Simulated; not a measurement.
`[SiH3][O][SnH3]` + `N[SiH3]` → `[SiH3]N[SiH3]` + `[OH][SnH3]` at 400 K and 1 bar (ligand exchange at the Si–O bond).

Calculated with an electronic-structure code (gas phase, PBE0-D4/def2-TZVP geometries, no zero-point term in ΔE). CBS: MP2 limit from def2 TZ/QZ plus the TZ coupled-cluster correction, frozen cores. This one scheme is used for every species. Elements past krypton have def2 core potentials. For Sn outer-core shells are correlated without core-valence functions, which leaves a few kJ/mol of doubt a bond.

```tsv
species	CCSD(T)/CBS energy (Eh)	H − E (kJ/mol)	S (J/(mol·K))
`[SiH3][O][SnH3]`	-581.91447	160.4	398.3
`N[SiH3]`	-346.80422	152.9	285.3
`[SiH3]N[SiH3]`	-637.10515	203.4	366.8
`[OH][SnH3]`	-291.59405	108.6	309.2
```

H − E and S are ideal-gas, rigid-rotor, harmonic terms from PBE0-D4/def2-TZVP. 1 Eh = 2625.50 kJ/mol, R = 8.31446 J/(mol·K).

Q: By hand: ΔE, ΔH, ΔS and ΔG.

A: ΔE = (-637.10515) + (-291.59405) − (-581.91447) − (-346.80422) = 0.01949 Eh = 51.2 kJ/mol. Δ(H − E) = 203.4 + 108.6 − 160.4 − 152.9 = -1.3, so ΔH = 49.9 kJ/mol. ΔS = 366.8 + 309.2 − 398.3 − 285.3 = -7.6 J/(mol·K). ΔG = 49.9 − 400 × (-7.6)/1000 = 52.9 kJ/mol.

Q: By hand: the equilibrium constant, and the temperature at which ΔG would vanish if ΔH and ΔS stayed fixed.

A: log₁₀ K = −ΔG/(RT ln 10) = -6.9. ΔH and −TΔS have one sign here, so there is no such temperature.

The number of gas molecules stays the same, so ΔS is small and ΔH decides. A doubt of 5 kJ/mol in ΔE shifts log₁₀ K by 0.7 here. Modes under 60 cm⁻¹, often nearly free rotors, make the harmonic entropy too high. These are equilibria of isolated gas molecules and say nothing of rates. Largest T1 diagnostic: 0.014 (customary marks: 0.02 for closed shells, 0.045 for open ones).

Wall times of runs on species here (6 to 10 atoms): PBE0-D4/def2-TZVP relaxation (4 runs), 4 to 63 s each; PBE0-D4/def2-TZVP vibrational analysis (4 runs), 15 s to 2.8 min each. They ran on 2 to 4 threads of Arm Neoverse V1 or Arm Neoverse V2 (where recorded). Some hosts were shared, so the times are rough. The program was a development build.
